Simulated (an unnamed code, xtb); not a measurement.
One start relaxed at several levels (xtb for GFN2-xTB, else the unnamed code in def2-TZVP; correlated levels with the program's default frozen cores; the unnamed code runs restricted): [ScH2]+, start shape: bent 90.

```xyz
3

Sc    -0.3026    -0.6414    -0.6751
H      0.0738     1.4012    -0.6542
H      0.2288    -0.7598     1.3294
```
Charge +1, spin multiplicity 1.

Bonds are judged by distance (1.2 times the sum of covalent radii, 1.32 for bridging hydrogen, 1.5 where pieces are held stiffly; atoms across a flat four-ring of two O, N, S or halogen bridges, and doubly bridged s-block atoms, are not joined).

```csv
level,first stationary point,lowering from it (kcal/mol),final structure,point group,Sc–H bonds (Å),lowest mode (cm⁻¹),"rough cost (core-s, shared machine)"
GFN2-xTB,minimum,0.0,"same bonds, linear",D∞h,2.049,642,-
HF,minimum,0.0,"same bonds, bent, 114°",C2v,1.750,575,20
r2SCAN,minimum,0.0,"same bonds, bent, 109°",C2v,1.731,508,30
MP2,minimum,0.0,"same bonds, bent, 108°",C2v,1.727,527,20
CCSD(T),minimum,0.0,"same bonds, bent, 107°",C2v,1.742,511,70
```

MP2, CCSD(T): Frozen core orbitals: 5, fewer than the noble-gas cores hold.
